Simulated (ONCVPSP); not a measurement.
# Pr: ONCV pseudisation with LDA (Perdew-Wang 92), scalar-relativistic reference atom.

ONCVPSP 4.0.1 was run on this input:

```
# ATOM AND REFERENCE CONFIGURATION
# atsym  z   nc   nv     iexc    psfile
  Pr 59.00    9    4  -001012      upf
#
#   n    l    f
    1    0    2.00
    2    0    2.00
    2    1    6.00
    3    0    2.00
    3    1    6.00
    3    2   10.00
    4    0    2.00
    4    1    6.00
    4    2   10.00
    4    3    3.00
    5    0    2.00
    5    1    6.00
    6    0    2.00
#
# PSEUDOPOTENTIAL AND OPTIMIZATION
# lmax
    3
#
#   l,   rc,      ep,       ncon, nbas, qcut
    0    2.95    0.00    4    8    4.60
    1    2.55    0.00    4    8    6.60
    2    1.80    0.36    5   10    5.40
    3    1.80    0.00    4    9    9.00
#
# LOCAL POTENTIAL
# lloc, lpopt,  rc(5),   dvloc0
    2    5    1.80    0.00
#
# VANDERBILT-KLEINMAN-BYLANDER PROJECTORs
# l, nproj, debl
    0    2    2.10
    1    1    3.80
    2    0    3.10
    3    2    0.70
#
# MODEL CORE CHARGE
# icmod, fcfact, rcfact
    3    5.75    1.55
#
# LOG DERIVATIVE ANALYSIS
# epsh1, epsh2, depsh
   -3.00    5.00    0.02
#
# OUTPUT GRID
# rlmax, drl
    6.00    0.01
#
# TEST CONFIGURATIONS
# ncnf
    4
# nvcnf
#   n    l    f
    4
    4    3    3.00
    5    0    2.00
    5    1    6.00
    6    0    1.00
#
    4
    4    3    3.00
    5    0    2.00
    5    1    6.00
    6    0    0.00
#
    4
    4    3    2.00
    5    0    2.00
    5    1    6.00
    6    0    0.00
#
    4
    4    3    1.00
    5    0    2.00
    5    1    6.00
    6    0    0.00
#
```

Command:

```bash
oncvpsp.x < Pr.dat > Pr.out
```

The program printed (shortened: citation, most of the input echo, consistency checks and plot data are left out):

```
ONCVPSP  (Optimized Norm-Conservinng Vanderbilt PSeudopotential)
scalar-relativistic version 4.0.1

#   n    l    f        energy (Ha)
    1    0    2.00    -1.5352103E+03
    2    0    2.00    -2.4701536E+02
    2    1    6.00    -2.2112810E+02
    3    0    2.00    -5.3271923E+01
    3    1    6.00    -4.5072327E+01
    3    2   10.00    -3.3532206E+01
    4    0    2.00    -1.0572412E+01
    4    1    6.00    -7.8915050E+00
    4    2   10.00    -4.0571304E+00
    4    3    3.00    -5.2669512E-02
    5    0    2.00    -1.4382105E+00
    5    1    6.00    -7.9153853E-01
    6    0    2.00    -1.3195483E-01

Reference configufation results
  iterations    31
  all-electron total energy (Ha)   -9.23060527D+03

Begin loop to  construct optimized pseudo wave functions
and semi-local pseudopoentials for all angular momenta

Calculating optimized projector #   1

 for l=   0

    Fraction of norm inside rc  0.989533
    Optimizing pswf for qcut=   4.60 a_B^-1,  ecut=  10.60 Ha
    Residual kinetic energy error=  5.89D-08 Ha

    Energy error per electron        Cutoff
         Ha          eV             Ha
         0.01000     0.27211        2.19
         0.00100     0.02721        4.05
         0.00010     0.00272        6.78
         0.00001     0.00027        8.30

Calculating optimized projector #   2

 for l=   0

    Fraction of norm inside rc  0.149363
    Optimizing pswf for qcut=   4.60 a_B^-1,  ecut=  10.60 Ha
    Residual kinetic energy error=  5.24D-07 Ha

    Energy error per electron        Cutoff
         Ha          eV             Ha
         0.01000     0.27211        1.79
         0.00100     0.02721        4.89
         0.00010     0.00272        7.37
         0.00001     0.00027        8.89

Calculating optimized projector #   1

 for l=   1

    Fraction of norm inside rc  0.890367
    Optimizing pswf for qcut=   6.59 a_B^-1,  ecut=  21.73 Ha
    Residual kinetic energy error=  7.98D-09 Ha

    Energy error per electron        Cutoff
         Ha          eV             Ha
         0.01000     0.27211        4.02
         0.00100     0.02721        9.82
         0.00010     0.00272       13.10
         0.00001     0.00027       15.64

WARNING wellstate: moderately localized bound state found for n= 5 l=  2
WARNING scattering state with energy  0.05000000
WARNING will be used for the first projector

   Wellstate for l =  2  n =  5
     eigenvalue =   0.0500
     asymptotic potential =   0.5500
     half-point radius =  3.1990

Calculating optimized projector #   1

 for l=   2

    Fraction of norm inside rc  0.275461
    Optimizing pswf for qcut=   5.41 a_B^-1,  ecut=  14.61 Ha
    Residual kinetic energy error=  2.42D-04 Ha

    Energy error per electron        Cutoff
         Ha          eV             Ha
         0.01000     0.27211        4.96
         0.00100     0.02721        7.21
         0.00010     0.00272       64.61
         0.00001     0.00027      113.38

   Wellstate for l =  3  n =  5
     eigenvalue =   0.6473
     asymptotic potential =   1.1473
     half-point radius =  4.4880

Calculating optimized projector #   1

 for l=   3

    Fraction of norm inside rc  0.840171
    Optimizing pswf for qcut=   9.00 a_B^-1,  ecut=  40.52 Ha
    Residual kinetic energy error=  1.17D-04 Ha

    Energy error per electron        Cutoff
         Ha          eV             Ha
         0.01000     0.27211       31.52
         0.00100     0.02721       35.90
         0.00010     0.00272       46.80

Calculating optimized projector #   2

 for l=   3

    Fraction of norm inside rc  0.091055
    Optimizing pswf for qcut=   9.00 a_B^-1,  ecut=  40.52 Ha
    Residual kinetic energy error=  5.34D-05 Ha

    Energy error per electron        Cutoff
         Ha          eV             Ha
         0.01000     0.27211       29.71
         0.00100     0.02721       35.11
         0.00010     0.00272       39.40
         0.00001     0.00027       66.17

Construct Vanderbilt / Kleinmman-Bylander projectors

B matrix Hermiticity error, ll=   0
   1   2    8.6988E-05

  Orthonormal projector coefficients  2.2028E+01  2.5614E+00

B matrix Hermiticity error, ll=   3
   1   2    9.8382E-05

  Orthonormal projector coefficients -1.2089E+01 -3.7310E+00

Model core correction analysis
  based on d2Exc/dn_idn_j

d2excae - all-electron derivatives

   -1.590239D-02   -1.308919D-02   -1.071976D-02   -2.270691D-03
   -1.308892D-02   -2.297735D-02   -2.039486D-02   -1.870338D-03
   -1.071951D-02   -2.039485D-02   -2.056694D-02   -3.314930D-03
   -2.270039D-03   -1.870259D-03   -3.314441D-03   -2.280159D-02

d2excps - pseudofunction derivatives with no core correction

   -4.188754D-02   -3.055192D-02   -1.992377D-02   -3.503096D-03
   -3.055308D-02   -3.069617D-02   -2.183894D-02   -2.652909D-03
   -1.992455D-02   -2.183903D-02   -2.277984D-02   -3.443451D-03
   -3.502646D-03   -2.653057D-03   -3.442966D-03   -2.287358D-02

rms 2nd derivative error    9.771028E-03

rmatch, rhocmatch    1.0729    6.5151

Teter function model core charge with specified parameters

d2excps - pseudofunction derivatives with core correction

   -2.141482D-02   -1.628080D-02   -1.227368D-02   -2.475893D-03
   -1.628085D-02   -1.655847D-02   -1.485019D-02   -1.645987D-03
   -1.227359D-02   -1.485003D-02   -1.729452D-02   -3.077140D-03
   -2.475247D-03   -1.645882D-03   -3.076641D-03   -2.278624D-02

rms 2nd derivative error    3.252777E-03

Pseudoatom total energy  -47.955288

Diagnostic tests using Vanderbilt-Kleinman-Bylander pseudopotentials
  1 or more projectors used as specified by nproj input data

   l    rcore       rmatch      e in        delta e   norm test  slope test

   0   2.9662575   3.0563195  -1.4382105   0.0000007   1.0000736   1.0000627
   0   2.9662575   3.0563195  -0.1319548   0.0000003   1.0000150   1.0000110

   1   2.5542261   2.6317779  -0.7915385  -0.0000006   0.9999980   1.0000008

   2   1.8054125   1.8602288   0.0500000   0.0000050   1.0000013   1.0000013

   3   1.8054125   1.8602288  -0.0526695   0.0000012   1.0002059   1.0001984
   3   1.8054125   1.8602288   0.6473305   0.0000078   1.0002672   1.0002672

 Testing for bound ghosts
   n   l    E NL Schr. Eq   E Basis Diag.   E Cutoff

   1   0       -1.438210       -1.428941     30.22
   2   0       -0.131955       -0.125478     30.22

   2   1       -0.791539       -0.790819     34.29

   4   3       -0.052668       -0.050809    151.50

 Testing for highly-localized positive-energy ghosts
       l    <radius>/rc     E Basis Diag.   E Cutoff

       0        0.540309       33.413196     30.22  WARNING - GHOST(+)

Test configuration 0

   n   l     f        eae           eps        diff
   1   0  2.0000-1535.21030402
   2   0  2.0000 -247.01536179
   2   1  6.0000 -221.12810090
   3   0  2.0000  -53.27192333
   3   1  6.0000  -45.07232702
   3   2 10.0000  -33.53220648
   4   0  2.0000  -10.57241240
   4   1  6.0000   -7.89150500
   4   2 10.0000   -4.05713038
   4   3  3.0000   -0.05266951   -0.05266829    1.22D-06
   5   0  2.0000   -1.43821052   -1.43820979    7.32D-07
   5   1  6.0000   -0.79153853   -0.79153915   -6.14D-07
   6   0  2.0000   -0.13195483   -0.13195458    2.55D-07

    Total energies and differences
      AE_ref= -9.23060527D+03  AE_tst= -9.23060527D+03  dif=  0.00D+00
      PS_ref= -4.79552884D+01  PS_tst= -4.79552884D+01  dif= -1.07D-10
      PSP excitation error=  1.07D-10

Test configuration 1

   n   l     f        eae           eps        diff
   1   0  2.0000-1535.42708737
   2   0  2.0000 -247.23105608
   2   1  6.0000 -221.34394281
   3   0  2.0000  -53.48614099
   3   1  6.0000  -45.28657699
   3   2 10.0000  -33.74659816
   4   0  2.0000  -10.78717038
   4   1  6.0000   -8.10647092
   4   2 10.0000   -4.27246461
   4   3  3.0000   -0.26807885   -0.26907040   -9.92D-04
   5   0  2.0000   -1.65643752   -1.65612044    3.17D-04
   5   1  6.0000   -1.00901646   -1.00867871    3.38D-04
   6   0  1.0000   -0.30609210   -0.30604522    4.69D-05

    Total energies and differences
      AE_ref= -9.23060527D+03  AE_tst= -9.23038767D+03  dif=  2.18D-01
      PS_ref= -4.79552884D+01  PS_tst= -4.77380555D+01  dif=  2.17D-01
      PSP excitation error=  3.66D-04

Test configuration 2

psatom: WARNING lschvkbb convergence error n,l,iter=   4   3   4
ea(ii),et,emin,emax -5.788787E-02 -6.367666E-02 -6.367666E-02 -6.367666E-02
run_config: WARNING for fully non-local PS atom, stg. 1
 WARNING no output for configuration 3

Test configuration 3

psatom: WARNING lschvkbb convergence error n,l,iter=   4   3   3
ea(ii),et,emin,emax -5.266829E-02 -5.793512E-02 -5.793512E-02 -5.793512E-02
run_config: WARNING for fully non-local PS atom, stg. 1
 WARNING no output for configuration 4

Test configuration 4

psatom: WARNING lschvkbb convergence error n,l,iter=   4   3   3
ea(ii),et,emin,emax -5.266829E-02 -5.793512E-02 -5.793512E-02 -5.793512E-02
run_config: WARNING for fully non-local PS atom, stg. 1
 WARNING no output for configuration 5
```

The run took about 5.6 s on one core of a shared server CPU.
